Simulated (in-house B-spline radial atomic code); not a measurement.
The outermost shell (largest non-relativistic mean radius) with and without relativity; Dirac values are averaged over j. Computed with a radial B-spline atomic code at the basis-set limit: non-relativistic Hartree-Fock and Dirac-Hartree-Fock, averages of the configuration (point nuclei without relativity, finite nuclei with it).

For ions that NIST doesn't list, the configuration is carried over from the isoelectronic series.

| ion | configuration | outermost shell | radius non-relativistic (bohr) | radius Dirac (bohr) | radius change (%) | level non-relativistic (eV) | level Dirac (eV) | spin-orbit splitting (eV) |
| --- | --- | --- | --- | --- | --- | --- | --- | --- |
| Be2+ | 1s2 | 1s | 0.41414 | 0.41404 | -0.024894 | -154.210 | -154.24 | - |
| Ti2+ | [Ar] 3d2 | 3d | 1.4022 | 1.4093 | 0.50832 | -26.880 | -26.708 | 0.040797 |
| Co2+ | [Ar] 3d7 | 3d | 0.99706 | 1.0016 | 0.45555 | -36.562 | -36.295 | 0.21386 |
| Rh2+ | [Kr] 4d7 | ? | ? | ? | ? | ? | ? | ? |
| Pr2+ | [Xe] 4f3 | 5p | 1.8013 | 1.7654 | -1.9945 | -38.755 | -39.552 | 3.0166 |
| Pm2+ | [Xe] 4f5 | 5p | 1.7357 | 1.6947 | -2.3615 | -40.288 | -41.338 | 3.5231 |
| Ho2+ | [Xe] 4f11 | 5p | 1.5795 | 1.5254 | -3.4248 | -44.309 | -46.181 | 5.3424 |
| W2+ | [Xe] 4f14 5d4 | ? | ? | ? | ? | ? | ? | ? |
| Re2+ | [Xe] 4f14 5d5 | ? | ? | ? | ? | ? | ? | ? |
| Th2+ | [Rn] 5f1 6d1 | 6d | 2.7832 | 2.9299 | 5.2708 | -18.012 | -16.791 | 0.34615 |
| Cn2+ | [Rn] 5f14 6d9 7s1 | 7s | 2.9597 | 2.2547 | -23.82 | -22.023 | -31.347 | - |
| Ts2+ | [Rn] 5f14 6d10 7s2 7p3 | 7p | 2.7152 | 2.5152 | -7.3691 | -24.488 | -26.578 | 10.8 |

Fill in the row of Rh2+.

outermost shell: 4d; radius non-relativistic (bohr): 1.4199; radius Dirac (bohr): 1.4325; radius change (%): 0.8817; level non-relativistic (eV): -32.686; level Dirac (eV): -32.188; spin-orbit splitting (eV): 0.46307.

Fill in the row of W2+.

outermost shell: 5d; radius non-relativistic (bohr): 1.8249; radius Dirac (bohr): 1.8645; radius change (%): 2.1735; level non-relativistic (eV): -25.717; level Dirac (eV): -24.76; spin-orbit splitting (eV): 0.7263.

Fill in the row of Re2+.

outermost shell: 5d; radius non-relativistic (bohr): 1.7325; radius Dirac (bohr): 1.7672; radius change (%): 2.0015; level non-relativistic (eV): -27.530; level Dirac (eV): -26.521; spin-orbit splitting (eV): 0.90843.

Time and hardware: 24 timed runs behind this took 0.01 to 2.4 s of wall time each (median 0.31 s), on one thread (processor not recorded).
